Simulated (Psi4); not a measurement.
Someone meant to run MN15/3-21G run with Psi4 1.11 on I3Zr, doublet, geometry from GFN2-xTB (such geometries of metal compounds can be far from the true shape) (the multiplicity is a formal guess) (all electrons, no relativity).

The Psi4 input:
```
memory 2 GB

molecule mol {
0 2
Zrx   -0.36838690    0.35251267    0.73412604
I    -1.91094093   -1.65624311   -0.43739609
I     0.06579663    2.21046464   -1.30217845
I     2.12317215   -0.82026883    1.18551715
}

set basis 3-21g
set reference uks
set scf_type pk

energy('mn15')
print_variables()
```

The log (banner, timings and long lists left out):

```
Traceback (most recent call last):
  File "psi4", line 375, in <module>
  File "<string>", line 15, in <module>
  File "site-packages/psi4/driver/molutil.py", line 285, in geometry
  File "site-packages/qcelemental/molparse/from_string.py", line 277, in from_string
  File "site-packages/qcelemental/molparse/from_arrays.py", line 97, in from_input_arrays
  File "site-packages/qcelemental/molparse/from_arrays.py", line 356, in from_arrays
  File "site-packages/qcelemental/molparse/from_arrays.py", line 678, in validate_and_fill_nuclei
  File "site-packages/qcelemental/molparse/nucleus.py", line 301, in reconcile_nucleus
  File "site-packages/qcelemental/molparse/nucleus.py", line 167, in offer_element_symbol
  File "site-packages/qcelemental/periodic_table.py", line 185, in to_Z
  File "site-packages/qcelemental/periodic_table.py", line 93, in _resolve_atom_to_key
  File "site-packages/qcelemental/periodic_table.py", line 84, in resolve_eliso

qcelemental.exceptions.NotAnElementError: Zrx

Printing out the relevant lines from the Psithon --> Python processed input file:
    from psi4.driver.wrapper_database import database, db, DB_RGT, DB_RXN
    from psi4.driver.wrapper_autofrag import auto_fragments
    psi4_io = core.IOManager.shared_object()
    core.set_memory_bytes(2000000000)

--> mol = geometry("""
    0 2
    Zrx   -0.36838690    0.35251267    0.73412604
    I    -1.91094093   -1.65624311   -0.43739609
    I     0.06579663    2.21046464   -1.30217845
    I     2.12317215   -0.82026883    1.18551715

!--------------------------------!
!                                !
!  Zrx                           !
!                                !
!--------------------------------!
```

Why isn't this the intended calculation, and what should change?

The element symbol of atom 1 was typed as Zrx. The program stops before any SCF cycle: `qcelemental.exceptions.NotAnElementError: Zrx`. Mend: type Zr.
```diff
 0 2
-Zrx   -0.36838690    0.35251267    0.73412604
-I    -1.91094093   -1.65624311   -0.43739609
-I     0.06579663    2.21046464   -1.30217845
-I     2.12317215   -0.82026883    1.18551715
+  Zr   -0.368387    0.352513    0.734126
+  I    -1.910941   -1.656243   -0.437396
+  I     0.065797    2.210465   -1.302178
+  I     2.123172   -0.820269    1.185517
 }
```
The mended run converges to -24197.43990 Eh.
